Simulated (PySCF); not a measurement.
# Steps of a relaxation of [La(CO)]3+

[La(CO)]3+ (singlet). PySCF 2.14.0, RKS PBE0, La lcecp-1-SVP with ECP46, C def2-SVP, O def2-SVP; non-relativistic Hamiltonian with scalar-relativistic core potentials where named; density fitting; no spin-orbit coupling. Origin of the start: template. Columns: position (Å) and force (eV/Å). Energies are counted from the last step; some of the 7 steps are shown. Forces carry noise of the integration grid, about 0.01 to 0.03 eV/Å.

Run from Python with OMP_NUM_THREADS=2. Where DIIS fails, smearing, a level shift and second-order steps follow.
It took 6.5 s on 2 threads of Arm Neoverse V2, on a shared host, from the converged density of the start.

```xyz
3
step 0  E = 0.368 eV
La    0.0000    0.0000   -0.5238     0.00    0.00   -2.27
C     0.0000    0.0000    1.9418     0.00    0.00    7.10
O     0.0000    0.0000    3.0918     0.00    0.00   -4.83
```

```xyz
3
step 2  E = 0.050 eV
La    0.0000    0.0000   -0.6101     0.00    0.00   -0.82
C     0.0000    0.0000    2.0036     0.00    0.00    0.98
O     0.0000    0.0000    3.1164     0.00    0.00   -0.16
```

```xyz
3
step 4  E = 0.001 eV
La    0.0000    0.0000   -0.6871     0.00    0.00   -0.08
C     0.0000    0.0000    2.0425     0.00    0.00    0.13
O     0.0000    0.0000    3.1545     0.00    0.00   -0.05
```

Q: Where does the relaxation end?

A: It converges at step 6 in C∞v:
```xyz
3
step 6  E = 0
La    0.0000    0.0000   -0.6972
C     0.0000    0.0000    2.0477
O     0.0000    0.0000    3.1594
```

Q: How did the contacts change?

A: 
```csv
contact,start (Å),end (Å)
La1–C2 (CO),2.466,2.745
```
